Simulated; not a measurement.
## One arrangement of a pair

The pair of HCN (SMILES C#N, atoms 1–3) and SiH₃Cl (SMILES [SiH3]Cl, atoms 4–8), both closed shells, in one local arrangement (a lower one may exist), relaxed at PBE0-D4/def2-TZVP:

C1  (-0.221, -0.251, -2.543)
N2  (-0.513, -1.105, -3.249)
H3  (0.050, 0.539, -1.872)
Si4  (0.108, 0.050, 1.614)
Cl5  (0.530, 1.705, 0.450)
H6  (1.324, -0.283, 2.387)
H7  (-0.262, -1.055, 0.702)
H8  (-1.015, 0.399, 2.510)
(Å)

Computed with an electronic-structure code (basis: def2-TZVPPD, with def2-QZVPPD for the basis limit); correlated methods freeze the cores. B3LYP uses VWN-RPA correlation. Extrapolation: Hartree–Fock as exp(−7.88 √X), correlation as X^−2.97. Interaction energies count from these two fragments, frozen as in the pair, with the counterpoise correction; negative means bound.

Problem. What is the interaction energy by CCSD(T) at an estimated basis limit (MP2 extrapolated from triple and quadruple zeta, plus CCSD(T) − MP2 in triple zeta)? (To be estimated.)

Solution. The calculation gives: -2.13 kcal/mol. Hartree–Fock alone gives -0.66 kcal/mol at the basis limit. It counts from the two fragments frozen as in the pair.

The same quantity by other methods in triple zeta, and each one's difference from that estimate:
```
   method  E_int (kcal/mol)  difference
   PBE-D4             -2.39       -0.25
revPBE-D4             -1.98        0.15
  BLYP-D4             -2.01        0.12
r2SCAN-D4             -1.94        0.19
   B97M-V             -1.99        0.15
  PBE0-D4             -2.35       -0.22
 B3LYP-D4             -2.21       -0.08
 HSE06-D4             -2.36       -0.22
  wB97X-V             -2.14        0.00
  wB97M-V             -2.08        0.06
   B2PLYP             -1.44        0.70
       HF             -0.62        1.51
      MP2             -1.97        0.17
     CCSD             -1.62        0.51
  CCSD(T)             -1.82        0.31
```
Differences are method less estimate.

Problem. Which atoms make the shortest contact between the fragments?

Solution. H3 and Cl5, 2.64 Å apart.

Basis-set superposition shift (counterpoise-corrected less uncorrected): CCSD(T) 0.41; MP2 0.39; HF 0.06; PBE0-D4 0.06; wB97M-V 0.07 kcal/mol.

The T1 diagnostic stays at or below 0.015.

For scale, one of the runs: CCSD(T)/def2-TZVPPD, 241 basis functions, launched by `dft run in.yaml --threads 4 --pin off --events-out ev --progress --plain --max-ram 9574MiB`. Hardware: 4 CPU threads of an Arm Neoverse V2, shared host. Wall time 70 s; peak host memory 4.4 GiB.
